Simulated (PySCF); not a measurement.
One of the candidates below gave these computed data.

All candidates are C5H14N2Si.

- Dipole: 0.71 D [PBE0/pcSseg-1]
- Rotational structure: rotational constants A, B, C: 3.963, 0.948, 0.799 GHz [GFN2-xTB]
- 1H NMR: chemical shifts (computed TMS as zero) by class: 5.20 (2 H), 3.45 (2 H), 3.01 (2 H), 2.86 (2 H), 1.69 (2 H), 1.11 (3 H), -0.15 (1 H) ppm [GIAO PBE0/pcSseg-1]
- NMR, other nuclei: isotropic shieldings of nuclei other than C and H, by class: 227 (1 N), 246 (1 N), 380 (1 Si) ppm [GIAO PBE0/pcSseg-1]
- 13C NMR: chemical shifts (computed TMS as zero) by class: 57.0 (1 C), 55.8 (1 C), 47.6 (1 C), 28.4 (1 C), 14.5 (1 C) ppm [GIAO PBE0/pcSseg-1]

Gas-phase values; electronic properties from PySCF, density fitting. Levels stand in brackets. Isolated species at its GFN2-xTB geometry (one conformer only). Each NMR value is the plain mean over a class of atoms that symmetry, rotation or inversion makes alike.

Problem. Which candidate is it?
A. `CCCN1CCN[SiH2]1`
B. `C=CCN(N)[SiH](C)C`
C. `[H]/N=C/[C@@](C)(NC)[SiH2]C`

Solution. A. It is `CCCN1CCN[SiH2]1`. Numbering: `[CH3:1][CH2:2][CH2:3][N:4]1[CH2:5][CH2:6][NH:7][SiH2:8]1`. Its formula, C5H14N2Si, gives 1 degree of unsaturation: 1 ring and 0 π bonds in the structure found. 5 carbons fall into 5 classes; from least to most shielded: chain sp3 carbon bound to nitrogen [C3] (57.0 ppm), ring sp3 carbon bound to nitrogen [C5] (55.8 ppm), ring sp3 carbon bound to nitrogen [C6] (47.6 ppm), chain CH2 carbon [C2] (28.4 ppm), methyl carbon [C1] (14.5 ppm). Hydrogen classes from least to most shielded: 2 H on an SiH2 silicon, Si8 (5.20 ppm), 2 H on an sp3 carbon bound to nitrogen, C6 (3.45 ppm), 2 H on an sp3 carbon bound to nitrogen, C5 (3.01 ppm), 2 H on an sp3 carbon bound to nitrogen, C3 (2.86 ppm), 2 H on a chain CH2 carbon, C2 (1.69 ppm), 3 H on a methyl carbon, C1 (1.11 ppm), 1 H on a silicon-bound nitrogen, N7 (-0.15 ppm). The other shieldings belong to: 227 ppm, silicon-bound nitrogen [N4]; 246 ppm, silicon-bound nitrogen [N7]; 380 ppm, SiH2 silicon [Si8]. The optimised geometry has point group C1 and is an asymmetric top.

The others, at the same levels:
- `C=CCN(N)[SiH](C)C` fails: it has 4 carbon classes against 5; its computed 13C shifts are 149.0 (1 C), 117.7 (1 C), 61.4 (1 C), -1.9 (2 C) ppm, 1H shifts are 6.71 (1 H), 5.16 (1 H), 5.14 (1 H), 5.10 (1 H), 3.35 (2 H), 3.03 (2 H), 0.14 (6 H) ppm and rotational constant A is 2.163 GHz (against 3.963 GHz).
- `[H]/N=C/[C@@](C)(NC)[SiH2]C` fails: its computed 13C shifts are 180.8 (1 C), 56.7 (1 C), 32.2 (1 C), 16.3 (1 C), -9.1 (1 C) ppm, 1H shifts are 10.43 (1 H), 8.38 (1 H), 4.17 (1 H), 3.55 (1 H), 2.65 (1 H), 2.40 (3 H), 1.33 (3 H), 0.32 (3 H) ppm and rotational constant A is 2.106 GHz (against 3.963 GHz).

Each candidate is one conformer, not necessarily the lowest. Dipoles, sizes and rotational constants follow the conformer. The torsions of the flexible species, by atom-mapped SMILES:
- `[CH2:1]=[CH:2][CH2:3][N:4]([NH2:5])[SiH:6]([CH3:7])[CH3:8]`: C1–C2–C3–N4 -121°, C2–C3–N4–N5 -79°, C3–N4–Si6–C7 -145°, H–N5–N4–C3 -112°, H–N5–N4–C3 130°
- `[H]/[N:6]=[CH:5]/[C@:3]([NH:2][CH3:1])([CH3:4])[SiH2:7][CH3:8]`: C1–N2–C3–C4 47°, N2–C3–C5–N6 -15°, N2–C3–Si7–C8 -61°

The conformers of `CCCN1CCN[SiH2]1` aren't listed.

Run times: 3 timed runs behind this (PBE0/pcSseg-1 NMR shielding; inputs of 22 atoms) needed 32 to 59 s of wall time each, on one thread of Arm Neoverse V1 or Arm Neoverse V2 (where recorded). Some hosts were shared, so the times are rough.
